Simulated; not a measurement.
Kinetic energies: the exact non-interacting value of the Kohn-Sham orbitals and orbital-free approximations, as 100 (|E| - |E exact|)/|E exact|, negative where the magnitude is too small. Species: Rf3+ [Rn] 5f14 7s1; Th4+ [Rn]; Og [Rn] 5f14 6d10 7s2 7p6; C5+ 1s1; Cs+ [Xe]. All-electron calculation, non-relativistic Kohn-Sham, PBE, spin-polarised, spherical densities, point nucleus. Program: a radial shooting solver on a logarithmic mesh with Libxc functionals. Every spin shell is full or empty, so the densities are truly spherical. Functionals are evaluated on that one density, not self-consistently.

| functional | Rf3+ | Th4+ | Og | C5+ | Cs+ |
|---|---|---|---|---|---|
| exact (hartree) | 34334.0 | 24356.2 | 46322.7 | 17.9613 | 7553.29 |
| Thomas-Fermi | -4.23 | -4.43 | -4.08 | -8.35 | -5.17 |
| TF + vW | +28.17 | +29.60 | +26.98 | +91.65 | +35.11 |
| TF + vW/9 | -0.63 | -0.65 | -0.63 | +2.77 | -0.69 |
| TF + vW/5 | +2.25 | +2.38 | +2.13 | +11.65 | +2.89 |
| LC94 | +0.04 | +0.04 | +0.03 | +2.26 | +0.05 |
| APBEK | +0.06 | +0.06 | +0.04 | +2.11 | +0.09 |
| revAPBEK | +0.18 | +0.19 | +0.15 | +3.00 | +0.26 |
| Pearson | -0.75 | -0.79 | -0.74 | -2.32 | -0.91 |
| LKT | +14.43 | +15.24 | +13.75 | +62.61 | +18.48 |
| PG1 | +11.22 | +11.87 | +10.68 | +55.29 | +14.49 |
| DePristo-Kress | -0.19 | -0.19 | -0.21 | +2.92 | -0.13 |
| Ernzerhof | -0.45 | -0.45 | -0.46 | +6.68 | -0.43 |

Cost: 5 timed runs behind this took 0.06 to 0.42 s of wall time each (median 0.33 s), on one thread (processor not recorded).
